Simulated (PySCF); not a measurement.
Static polarisabilities and like-pair C6 coefficients by linear response at wB97X-D/def2-SVPD (PySCF, frozen core in the response, non-relativistic, gas phase), PBE0-D3(BJ)/def2-SVP geometries, one conformer each; atomic units unless stated.

| label | species | α | C6 |
| --- | --- | --- | --- |
| P | `C1CO[C@H](C#N)C[SiH2]1` | 90.2 | 3369 |
| Q | `Bc1cccs1` | 80.3 | 2227 |
| R | `C[C@]1(C#N)CC[SiH2]O1` | 87.1 | 3223 |
| S | `C[Si@@H]1CC[C@H](C#N)O1` | 86.3 | 3179 |
| T | `N#C[C@@H]1COCC[SiH2]1` | 89.9 | 3350 |
| U | `Cn1cccc1O[SiH3]` | 95.3 | 3513 |

Question: Estimate the unlike-pair coefficients by the rule C6(AB) = 2·C6(AA)·C6(BB) / [C6(AA)·αB/αA + C6(BB)·αA/αB], and compare with the geometric mean, for PQ, PR, PU, QR, QT, RS, RT and RU.

Answer: 
```tsv
pair	combination rule	geometric mean	ratio
PQ	2728	2739	0.996
PR	3295	3296	1.000
PU	3438	3440	0.999
QR	2665	2679	0.995
QT	2720	2731	0.996
RS	3201	3201	1.000
RT	3286	3286	1.000
RU	3361	3365	0.999
```

The rule is exact for one-pole polarisabilities and never exceeds the geometric mean; the two meet where both partners have the same effective excitation energy. These unlike-pair values are estimates, not computed integrals.

Time and hardware: 6 timed runs behind this (TDDFT wB97X-D/def2-SVPD; inputs of 11 to 17 atoms) needed 18 s to 2.8 min of wall time each (median 98 s), on one thread of Arm Neoverse V2 or Intel Xeon at 2.5 GHz (where recorded). Some hosts were shared with other jobs, which can slow a run.
